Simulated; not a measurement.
Values are calculated unless marked as measured or tabulated.
Lv I, 116 electrons, occupied as [Rn] 5f14 6d10 7s1.75 7p4 7d0.25 (fractional occupations, a model configuration). Level of theory: scalar-relativistic Kohn-Sham, MS2 meta-GGA, spin-polarised, spherical densities, finite nucleus; open shells are filled with parallel spins first (spin-orbit coupling, left out, can overturn this in heavy ions); meta-GGA in the generalised Kohn-Sham scheme; Fermi nuclear charge, rms radius 6.12 fm (estimated from 0.836 A^(1/3) + 0.57 fm) (a radial shooting solver on a logarithmic mesh with Libxc functionals).

X-ray form factor f0, the Fourier transform of the density (f0(0) = 116):

sin(theta)/lambda (1/angstrom)  f0 (electrons)
0.05                                   114.118
0.1                                    109.949
0.15                                   104.624
0.2                                     99.096
0.25                                    93.747
0.3                                     88.682
0.4                                     79.508
0.5                                     71.648
0.6                                     64.995
0.8                                     54.479
1                                       46.595
1.25                                    39.324
1.5                                     34.018
2                                       26.276

Time and hardware: the run behind this needed 0.61 s of wall time on one thread (processor not recorded).
